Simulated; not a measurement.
The numbers below are computed, except where a source is named.
All-electron atom: Ce XV in [Ar] 3d10 4s2 4p4 4d8 5d2 (not the ground configuration).

Level of theory: scalar-relativistic Kohn-Sham, LDA (Slater exchange, Perdew-Wang correlation), spin-polarised, spherical densities, finite nucleus; open shells are filled with parallel spins first (spin-orbit coupling, left out, can overturn this in heavy ions); Fermi nuclear charge, rms radius 4.8771 fm (a radial shooting solver on a logarithmic mesh with Libxc functionals).

Energy parts (hartree):
| part | energy |
|---|---|
| total | -8769.4233 |
| kinetic | 9295.9040 |
| electron-nucleus | -20764.1541 |
| Hartree | 2890.0587 |
| exchange-correlation | -191.2319 |

Orbitals (lengths in bohr, moments of r in powers of bohr; r(90%) holds 90 % of the orbital's charge):
\begin{tabular}{lrrrr}
orbital & occ. & eigenvalue (hartree) & <r^4> & r(90%) \\ \hline
1s up & 1 & -1490.048 & 1.780e-06 & 0.0443 \\
1s down & 1 & -1490.008 & 1.780e-06 & 0.0443 \\
2s up & 1 & -248.2842 & 0.0002934 & 0.163 \\
2s down & 1 & -248.2070 & 0.0002933 & 0.163 \\
2p up & 3 & -223.7279 & 0.0002143 & 0.150 \\
2p down & 3 & -223.6514 & 0.0002143 & 0.150 \\
3s up & 1 & -62.20345 & 0.01184 & 0.408 \\
3s down & 1 & -62.13067 & 0.01179 & 0.408 \\
3p up & 3 & -54.38660 & 0.01230 & 0.413 \\
3p down & 3 & -54.30833 & 0.01225 & 0.413 \\
3d up & 5 & -43.27453 & 0.01011 & 0.395 \\
3d down & 5 & -43.18733 & 0.01006 & 0.394 \\
4s up & 1 & -20.74559 & 0.2582 & 0.878 \\
4s down & 1 & -20.49792 & 0.2591 & 0.879 \\
4p up & 3 & -18.07867 & 0.3161 & 0.925 \\
4p down & 1 & -17.83398 & 0.3177 & 0.927 \\
4d up & 5 & -14.21685 & 0.4219 & 1.000 \\
4d down & 3 & -13.97799 & 0.4249 & 1.00 \\
5d up & 2 & -7.10613 & 6.519 & 1.96 \\
5d down & 0 & -6.90895 & 6.732 & 1.98 \\
\end{tabular}

The highest occupied level is 5d up at -193.37 eV. The density falls to 0.001 e/bohr^3 at r = 2.55 bohr.

Time and hardware: the calculation behind this took 0.19 s of wall time on one thread (processor not recorded).
